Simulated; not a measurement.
Reactions of C$_{2}$H$_{7}$BGaN (`CBN=[CH][GaH2]`).

Program: an electronic-structure code. Geometries: PBE0-D4/def2-TZVP. ΔE: electronic, gas phase. CBS: MP2 limit from def2 TZ/QZ plus the TZ coupled-cluster correction, frozen cores. This one scheme is used for every species. Double bonds are as drawn, so ΔE can hold a change between cis and trans. For Ga outer-core shells are correlated without core-valence functions, which leaves a few kJ/mol of doubt a bond. Scalar relativity is left out up to krypton. One conformer a species, not always the lowest. Close contacts that the SMILES don't draw, and that count in the energies: H···Ga 2.00 Å in `CB/N=[CH]\[GaH2]`; Ga···N 2.25 Å in `F[SiH2]/N=[CH]/[GaH2]`; Ga···O 2.21 Å in `OB[NH][GaH2]`.

```csv
reaction,CCSD/CBS(def2) (kJ/mol),CCSD(T)/CBS(def2) (kJ/mol)
`CB/N=[CH]\[GaH2]` + `FCBCl` → `FC[B](Cl)[GaH2]` + `C=NBC`,-53,-52
`CB/N=[CH]\[GaH2]` + `CO[SiH2]F` → `CBOC` + `F[SiH2]/N=[CH]/[GaH2]`,-25,-25
`CB/N=[CH]\[GaH2]` + H₂S → `[SH][GaH2]` + `C=NBC`,-161,-160
`CB/N=[CH]\[GaH2]` + `FCN[SiH2]F` → `CBNCF` + `F[SiH2]/N=[CH]/[GaH2]`,-59,-58
`CB/N=[CH]\[GaH2]` + CH₃NH₂ → `C[NH][GaH2]` + `C=NBC`,-115,-115
`CB/N=[CH]\[GaH2]` + `NBO` → `OB[NH][GaH2]` + `C=NBC`,-97,-97
`CB/N=[CH]\[GaH2]` + `[CH3][Al]([F])[SiH2]F` → `C[BH][Al]([CH3])[F]` + `F[SiH2]/N=[CH]/[GaH2]`,37,39
```

Largest T1 diagnostic: 0.015, for `F[SiH2]/N=[CH]/[GaH2]`.

Wall-clock times of runs on species here (3 to 12 atoms): PBE0-D4/def2-TZVP relaxation (17 runs), 0.6 s to 2.2 min each; PBE0-D4/def2-TZVP vibrational analysis (13 runs), 2.9 s to 5.1 min each. They ran on 2 to 4 threads of various AMD EPYC, Arm Neoverse and Intel Xeon processors (where recorded). Some hosts were shared, so the times are rough. The program was a development build.
